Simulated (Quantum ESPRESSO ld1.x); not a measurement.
Problem. The mean radii <r> (bohr) of the occupied orbitals of an atom or ion are listed with their occupations. All-electron calculation, scalar-relativistic Kohn-Sham, LDA (Slater exchange, VWN5 correlation), spin-polarised, spherical densities, point nucleus. Program: ld1.x of Quantum ESPRESSO 7.5.

| orbital | occ. | <r> |
|---|---|---|
| 1s up | 1 | 0.01299 |
| 1s down | 1 | 0.01299 |
| 2s up | 1 | 0.05454 |
| 2s down | 1 | 0.05454 |
| 2p up | 3 | 0.05132 |
| 2p down | 3 | 0.05132 |
| 3s up | 1 | 0.1399 |
| 3s down | 1 | 0.1399 |
| 3p up | 3 | 0.1445 |
| 3p down | 3 | 0.1445 |
| 3d up | 5 | 0.1314 |
| 3d down | 5 | 0.1314 |
| 4s up | 1 | 0.2856 |
| 4s down | 1 | 0.2856 |
| 4p up | 3 | 0.3022 |
| 4p down | 3 | 0.3023 |
| 4d up | 5 | 0.3020 |
| 4d down | 4 | 0.3020 |

Name the element and its charge. Open shells, if any, are filled with parallel spins first.

Solution. Z = 95, americium, charge +50: Am50+ in [Kr] 4d9. The 1s radius gives Z: for a bare nucleus <r> = (2 gamma + 1)/(2Z) with gamma = sqrt(1 - (Z/c)^2), 0.01285 bohr for Z = 95, and screening makes it slightly larger (0.01299 here). The occupations add up to 45, and the charge is Z minus that.

Run time: the calculation behind this took 0.79 s of wall time on one thread (processor not recorded).
